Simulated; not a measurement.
Lv I, 116 electrons, occupied as [Rn] 5f14 6d10 7p6 (a chosen configuration; the ground configuration is not known).

All-electron calculation, scalar-relativistic Kohn-Sham, LDA (Slater exchange, Perdew-Wang correlation), spin-polarised, spherical densities, point nucleus. Program: a radial shooting solver on a logarithmic mesh with Libxc functionals.

Energy parts (eV):
| part | energy |
|---|---|
| total | -1411719.08 |
| kinetic | 1994623.14 |
| electron-nucleus | -3879635.27 |
| Hartree | 492596.88 |
| exchange-correlation | -19303.83 |

Orbitals (lengths in bohr, moments of r in powers of bohr; <r^-3> diverges for s and p1/2; r(90%) holds 90 % of the orbital's charge):
| orbital | occ. | eigenvalue (eV) | <r^-3> | <r^4> | r(90%) | <1/r> |
|---|---|---|---|---|---|---|
| 1s | 2 | -214481.8 | - | 4.731e-08 | 0.0174 | 215.6 |
| 2s | 2 | -44537.77 | - | 5.605e-06 | 0.0605 | 50.49 |
| 2p | 6 | -32100.35 | 138800 | 7.710e-06 | 0.0655 | 32.95 |
| 3s | 2 | -12039.53 | - | 0.0002034 | 0.148 | 17.58 |
| 3p | 6 | -8749.285 | 37140 | 0.0003332 | 0.168 | 12.92 |
| 3d | 10 | -6986.696 | 3060 | 0.0002729 | 0.160 | 11.53 |
| 4s | 2 | -3512.838 | - | 0.003792 | 0.306 | 7.601 |
| 4p | 6 | -2454.322 | 10950 | 0.006687 | 0.353 | 5.898 |
| 4d | 10 | -1785.406 | 854.9 | 0.008162 | 0.372 | 5.252 |
| 4f | 14 | -1182.960 | 200.7 | 0.007240 | 0.363 | 4.879 |
| 5s | 2 | -956.8182 | - | 0.05314 | 0.588 | 3.604 |
| 5p | 6 | -601.2883 | 3234 | 0.1040 | 0.697 | 2.846 |
| 5d | 10 | -353.9006 | 225.6 | 0.1739 | 0.795 | 2.436 |
| 6s | 2 | -199.4080 | - | 0.8301 | 1.17 | 1.672 |
| 5f | 14 | -130.2111 | 40.64 | 0.3605 | 0.955 | 2.020 |
| 6p | 6 | -98.8648 | 719.5 | 2.131 | 1.48 | 1.267 |
| 6d | 10 | -30.3400 | 34.54 | 7.428 | 2.03 | 0.9336 |
| 7p | 6 | -6.8265 | 78.69 | 136.5 | 4.21 | 0.4427 |

The highest occupied level is 7p at -6.827 eV. The density falls to 0.001 e/bohr^3 at r = 4.94 bohr.

Timing: the calculation behind this needed 0.39 s on one thread (processor not recorded).
